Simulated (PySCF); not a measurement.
Job file and geometry (Å, from GFN2-xTB) of an NMR shielding run on SMILES C[CH2][Ge@@H]([CH2][SiH3])[C](C)=O, C5H14GeOSi, GIAO PBE0/pcSseg-1 NMR shielding, non-relativistic, gas phase in PySCF 2.14.0, density-fitted response routines; density fitting, a coarse starting grid and PySCF grid level 2 are the driver's defaults:

```
$ OMP_NUM_THREADS=1 python probes_run.py task.json out

{"job": {"kind": "nmr", "xc": "PBE0", "basis": "pcSseg-1"}, "charge": 0, "multiplicity": 1}
C     -2.400155    -2.021325    -0.301162
C     -1.261619    -1.750045     0.672135
Ge     0.050287    -0.394346     0.005835
C     -0.854259     1.285747    -0.545179
Si     0.338105     2.664690    -1.074105
C      1.399927     0.017555     1.452859
C      2.848923    -0.116989     1.100724
O      1.010950     0.368688     2.538378
H     -2.972633    -1.114255    -0.486313
H     -2.012343    -2.377804    -1.254060
H     -3.077558    -2.775665     0.096938
H     -0.728595    -2.678337     0.883805
H     -1.659782    -1.390128     1.622240
H      0.802924    -0.958216    -1.203386
H     -1.456274     1.629996     0.295632
H     -1.543085     1.054352    -1.357184
H     -0.447222     3.811479    -1.540252
H      1.176523     3.057606     0.061035
H      1.195111     2.181386    -2.162365
H      3.035261    -1.148773     0.805816
H      3.052940     0.516090     0.238346
H      3.492164     0.157681     1.934311
```

**Question.** What does the program print?

**Answer.** 
```
coarse grid: 79520 points
cycle   1  E = -2639.5051002251  dE = -1.543e-01  |g| = 1.192e+00  |ddm| = 4.163e+00
cycle   2  E = -2638.9661050561  dE =  5.390e-01  |g| = 2.003e+00  |ddm| = 2.464e+00
cycle   3  E = -2639.6644961080  dE = -6.984e-01  |g| = 4.356e-01  |ddm| = 2.091e+00
cycle   4  E = -2639.6984478168  dE = -3.395e-02  |g| = 9.990e-02  |ddm| = 3.421e-01
cycle   5  E = -2639.6999514834  dE = -1.504e-03  |g| = 2.078e-02  |ddm| = 8.892e-02
cycle   6  E = -2639.7000623849  dE = -1.109e-04  |g| = 6.126e-03  |ddm| = 2.865e-02
cycle   7  E = -2639.7000707183  dE = -8.333e-06  |g| = 1.888e-03  |ddm| = 6.712e-03
final grid: 167424 points
cycle   8  E = -2639.7001026979  dE =  1.030e-06  |g| = 3.099e-03  |ddm| = 5.375e-03
cycle   9  E = -2639.7000978519  dE =  4.846e-06  |g| = 5.917e-03  |ddm| = 6.258e-03
cycle  10  E = -2639.7001046227  dE = -6.771e-06  |g| = 6.282e-04  |ddm| = 4.145e-03
cycle  11  E = -2639.7001047103  dE = -8.759e-08  |g| = 6.155e-05  |ddm| = 5.800e-04
cycle  12  E = -2639.7001047110  dE = -7.276e-10  |g| = 1.290e-05  |ddm| = 6.651e-05
converged SCF energy = -2639.7001047110

GIAO shielding tensors (ppm)
atom      isotropic    diamagn.    paramagn.     s11        s22        s33       span
  0 C      175.735     247.036     -71.301    168.456    171.066    187.683     19.228
  1 C      175.321     252.434     -77.113    165.482    179.722    180.760     15.279
  2 Ge    1442.199    2760.057   -1317.858   1378.556   1441.455   1506.586    128.030
  3 C      199.492     257.659     -58.168    191.142    199.024    208.308     17.166
  4 Si     423.154     879.963    -456.808    399.090    401.644    468.730     69.640
  5 C      -55.704     256.130    -311.834   -152.690   -106.316     91.894    244.584
  6 C      142.104     253.737    -111.633    107.627    129.170    189.516     81.889
  7 O     -481.215     402.631    -883.846  -1286.738   -485.005    328.099   1614.837
  8 H       30.681      31.046      -0.365     25.183     30.851     36.010     10.827
  9 H       30.764      30.451       0.313     25.775     29.367     37.150     11.375
 10 H       30.228      27.192       3.036     24.936     27.081     38.668     13.731
 11 H       30.741      32.462      -1.722     25.126     29.378     37.718     12.591
 12 H       30.566      33.123      -2.557     25.081     29.459     37.158     12.078
 13 H       26.959      33.317      -6.359     21.432     22.511     36.934     15.502
 14 H       31.805      33.618      -1.813     25.903     29.528     39.984     14.082
 15 H       31.719      33.238      -1.519     25.149     30.283     39.725     14.576
 16 H       27.491      28.426      -0.935     23.509     24.936     34.029     10.520
 17 H       27.919      29.980      -2.062     24.074     27.135     32.547      8.472
 18 H       27.731      29.732      -2.001     24.114     26.376     32.703      8.590
 19 H       29.066      30.537      -1.471     26.022     29.272     31.902      5.880
 20 H       29.093      31.445      -2.353     26.105     30.202     30.971      4.865
 21 H       29.440      28.248       1.192     26.436     26.778     35.107      8.671
```

Relativistic effects, spin–orbit coupling among them, are left out; they matter for Ge and for the light atoms bonded to it.

Size and cost of the density-fitted run: 237 basis functions, 2.2 min wall time on 1 thread of an Arm Neoverse N1, shared host; peak memory 1.2 GiB.
